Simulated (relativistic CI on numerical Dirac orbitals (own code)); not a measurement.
# Line list: Electric-dipole lines, Cm⁸⁶⁺

These numbers are calculated, not measured: Dirac-Coulomb-Breit CI, orbitals from a KLI potential per configuration, QED by a radiative potential, unscaled Slater integrals (own radial code, finite nucleus).

Configurations in the expansion (outside the closed core 1s2): 2s2 2p6, 2s2 2p5 3s, 2s2 2p5 3p, 2s2 2p5 3d, 2s 2p6 3s, 2s 2p6 3p, 2s 2p6 3d, 2s2 2p5 4s, 2s2 2p5 4p, 2s2 2p5 4d, 2s2 2p5 4f, 2s2 2p4 3s2, 2s2 2p4 3s 3p, 2s2 2p4 3s 3d, 2s2 2p4 3p2, 2s2 2p4 3p 3d. Levels of other configurations are missing.

```tsv
λ vac (Å)	Lower	Upper	A (s⁻¹)	E lower (eV)	E upper (eV)
0.6013	2s2 2p6 1S_0 [1]	2s2 2p5 3d 3D°_1 [33]	5.30e+15	0.0	20619.8
0.7701	2s2 2p6 1S_0 [1]	2s2 2p5 3d 1P°_1 [17]	8.38e+15	0.0	16099.0
1.8082	2s2 2p5 3p 3D_2 [4]	2s2 2p5 4d 3F°_3 [41]	2.79e+14	14167.6	21024.3
2.2034	2s2 2p5 3p 1P_1 [7]	2s2 2p5 4d 1D°_2 [47]	2.60e+14	15524.1	21151.1
2.2047	2s2 2p5 3p 3D_3 [6]	2s2 2p5 4d 3F°_4 [46]	3.98e+14	15522.7	21146.3
2.2088	2s2 2p5 3p 3P_2 [8]	2s2 2p5 4d 3D°_3 [48]	3.18e+14	15542.5	21155.6
2.2215	2s2 2p5 3s 3P°_2 [2]	2s 2p6 3s 3S_1 [22]	2.66e+14	13935.9	19517.1
2.2775	2s2 2p5 3d 3F°_2 [32]	2s2 2p5 4f 3G_3 [72]	7.94e+14	20592.9	26036.8
2.2802	2s2 2p5 3d 3F°_3 [11]	2s2 2p5 4f 3G_4 [51]	7.94e+14	15754.5	21191.8
2.2812	2s2 2p5 3d 3P°_1 [12]	2s2 2p5 4f 3F_2 [52]	4.64e+14	15758.2	21193.2
2.2842	2s2 2p5 3d 3D°_2 [13]	2s2 2p5 4f 3F_3 [53]	6.32e+14	15768.9	21196.7
2.2883	2s2 2p5 3d 3D°_1 [33]	2s2 2p5 4f 3F_2 [73]	7.11e+14	20619.8	26038.0
2.3794	2s2 2p5 3d 3F°_4 [14]	2s2 2p5 4f 3G_5 [54]	8.06e+14	16036.7	21247.4
2.3807	2s2 2p5 3d 3P°_2 [34]	2s2 2p5 4f 3D_3 [75]	7.64e+14	20885.2	26093.2
2.3823	2s2 2p5 3d 3F°_3 [35]	2s2 2p5 4f 3G_4 [74]	8.04e+14	20888.6	26092.9
2.3833	2s2 2p5 3d 1D°_2 [15]	2s2 2p5 4f 1F_3 [56]	6.47e+14	16048.3	21250.4
2.3885	2s2 2p5 3d 3D°_3 [16]	2s2 2p5 4f 3F_4 [57]	7.16e+14	16061.7	21252.6
2.4074	2s2 2p5 3d 1P°_1 [17]	2s2 2p5 4f 1D_2 [55]	6.21e+14	16099.0	21249.1
7.8133	2s2 2p5 3p 3D_2 [4]	2s2 2p5 3d 3F°_3 [11]	1.67e+13	14167.6	15754.5
7.8139	2s2 2p5 3s 3P°_2 [2]	2s2 2p5 3p 3D_3 [6]	2.33e+13	13935.9	15522.7
```

Terms are leading LS components. Brackets give the number of a level in order of energy, since labels repeat. The list gives strong lines, with weight on those to low levels, without lines whose two gauges differ by over a factor of 2.5, among the lowest 75 of 387 levels, so that lines to higher ones, which can be the strongest, are missing. Levels whose partners in the same complex of configurations lie outside the list can be far off, and so can their lines. Rates are taken at the computed energies, electric ones in the length gauge.

At this charge energies of transitions that change n are usually good to better than 1 %, and those within a shell (Δn = 0) to a few per cent.

(1) From the table, what is the radiative lifetime of 2s2 2p5 3d 3D°_1?

Results:

(1) The listed rates from this level add up to about 5.30e+15 s⁻¹, 100 % of its decay; with all channels τ = 1.88e-16 s.

LS names give the leading component of a level, which can be under half, so a name can repeat, a term be missing and a line seem to break the LS rules.

The run behind this took 0.83 s on one thread (processor not recorded).
